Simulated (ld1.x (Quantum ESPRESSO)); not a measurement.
## radium PAW: all-electron and pseudo phase curves

| Property | Result |
| --- | --- |
| Element | Ra (Z = 88) |
| Generator | ld1.x (Quantum ESPRESSO) 7.5 |
| Type | PAW |
| Functional | PBE |
| Relativity | scalar-relativistic |
| Frozen core | [Xe] 4f14 5d10 |
| Valence charge | 10 |
| Reference configuration | 6s2 6p6 6d0 7s1 7p0 (charge +1) |
| Partial waves | 6s (bound): rcut 2.45, rcutus 2.60 bohr; 7s (bound): rcut 2.45, rcutus 2.60 bohr; 6p (bound): rcut 2.85, rcutus 3.70 bohr; 7p (bound, empty): rcut 2.85, rcutus 3.70 bohr; 6d (bound, empty): rcut 3.75, rcutus 4.45 bohr; 6d channel at 3.45 Ry: rcut 3.75, rcutus 4.45 bohr |
| Local potential | all-electron potential smoothed inside 2.95 bohr (lloc = -2) |
| Core correction | Bessel-smoothed model core, default radius (core density twice the valence density) |
| Augmentation charge | BESSEL, radius 1.90 bohr |

The phase is arctan(r·u′/u) with u = r·R(r), unwrapped; energies in Ry, scanned from -5 to 5 Ry. A pole is an energy at which the radial function vanishes at the test radius. The pseudo phase is shifted by a multiple of π to meet the all-electron one at the reference energy, and phase errors are pseudo minus all-electron; the curves can meet again beyond the range given. Levels narrower than the energy grid can be missing from the lists of poles.

```csv
channel,radius (bohr),reference energy (Ry),"poles, all-electron","poles, pseudo",unbroken range about the reference energy with phases within 0.05 rad,phase error 1 Ry above the reference energy (rad)
s,4.85,-0.57,"-0.12, 2.52","-0.12, 2.52",below 4.1,-0.000
p,4.85,-0.34,"-1.62, 0.55, 3.45","-1.62, 0.50, 2.46",below 0.9,-0.020
d,4.85,-0.45,"-0.26, 1.72, 4.91","-0.25, 1.81, 4.76",below 0.2,+0.569
```

Phases in the d channel:

```
E (Ry)  all-electron  pseudo
 -5.00         1.474   1.475
 -4.74         1.472   1.472
 -4.48         1.468   1.469
 -4.22         1.465   1.465
 -3.96         1.461   1.462
 -3.70         1.457   1.457
 -3.44         1.452   1.452
 -3.18         1.447   1.447
 -2.92         1.440   1.441
 -2.66         1.433   1.433
 -2.40         1.424   1.425
 -2.14         1.413   1.414
 -1.88         1.399   1.400
 -1.62         1.380   1.382
 -1.36         1.353   1.356
 -1.10         1.308   1.312
 -0.84         1.208   1.216
 -0.58         0.608   0.625
 -0.32        -1.493  -1.488
 -0.06        -1.725  -1.705
  0.20        -1.904  -1.845
  0.46        -2.409  -2.122
  0.72        -4.003  -3.349
  0.98        -4.467  -4.335
  1.24        -4.602  -4.552
  1.50        -4.672  -4.645
  1.76        -4.720  -4.702
  2.02        -4.761  -4.749
  2.28        -4.807  -4.797
  2.54        -4.870  -4.862
  2.80        -4.996  -4.989
  3.06        -5.487  -5.479
  3.32        -7.216  -7.216
  3.58        -7.609  -7.609
  3.84        -7.719  -7.720
  4.10        -7.772  -7.775
  4.36        -7.806  -7.811
  4.62        -7.831  -7.840
  4.88        -7.852  -7.867
```

Run time: the run behind this took 2.3 s of wall time on one thread (processor not recorded).
